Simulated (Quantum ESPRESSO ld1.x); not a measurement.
Po V, 80 electrons, occupied as [Xe] 4f14 5d9.5 6s2 6p0.5 (fractional occupations, a model configuration). All-electron calculation, scalar-relativistic Kohn-Sham, exchange-only LDA, spin-polarised, spherical densities, point nucleus; open shells are filled with parallel spins first. Program: ld1.x of Quantum ESPRESSO 7.5.

Unscreened Slater integrals over Kohn-Sham orbitals (cm^-1). They are taken over the spin-up orbitals. Empty in this configuration: 7s.

| integral | value |
|---|---|
| F0(6p,6p) | 87990 |
| F2(6p,6p) | 48670 |
| F0(6p,6s) | 95119 |
| G1(6p,6s) | 60511 |
| F0(6p,5d) | 106250 |
| F2(6p,5d) | 36671 |
| G1(6p,5d) | 13406 |
| G3(6p,5d) | 12033 |
| F0(6p,5p) | 109440 |
| F2(6p,5p) | 29624 |
| G0(6p,5p) | 5337.3 |
| G2(6p,5p) | 7315.3 |
| F0(6p,7s) | 61780 |
| G1(6p,7s) | 7840.0 |
| F0(6s,6s) | 105460 |
| F0(6s,5d) | 123350 |
| G2(6s,5d) | 25262 |
| F0(6s,5p) | 128220 |
| G1(6s,5p) | 10954 |
| F0(6s,7s) | 63902 |
| G0(6s,7s) | 4016.1 |
| F0(5d,5d) | 171870 |
| F2(5d,5d) | 90655 |
| F4(5d,5d) | 61003 |
| F0(5d,5p) | 189400 |
| F2(5d,5p) | 97063 |
| G1(5d,5p) | 119280 |
| G3(5d,5p) | 74589 |
| F0(5d,7s) | 68040 |
| G2(5d,7s) | 4236.3 |
| F0(5p,5p) | 214990 |
| F2(5p,5p) | 116030 |
| F0(5p,7s) | 69321 |
| G1(5p,7s) | 2486.6 |
| F0(7s,7s) | 52459 |

Derived for the open shells (J is the average intra-shell exchange parameter used in DFT+U). 5d: Racah B = F2/49 - 5 F4/441 = 1158 cm^-1, C = 35 F4/441 = 4842 cm^-1, C/B = 4.18, F4/F2 = 0.673, J = (F2 + F4)/14 = 10830 cm^-1. 6p: J = F2/5 = 9734 cm^-1.

The calculation behind this took 0.99 s of wall time on one thread of Intel Xeon at 2.6 GHz. The host was shared, so the time is rough.
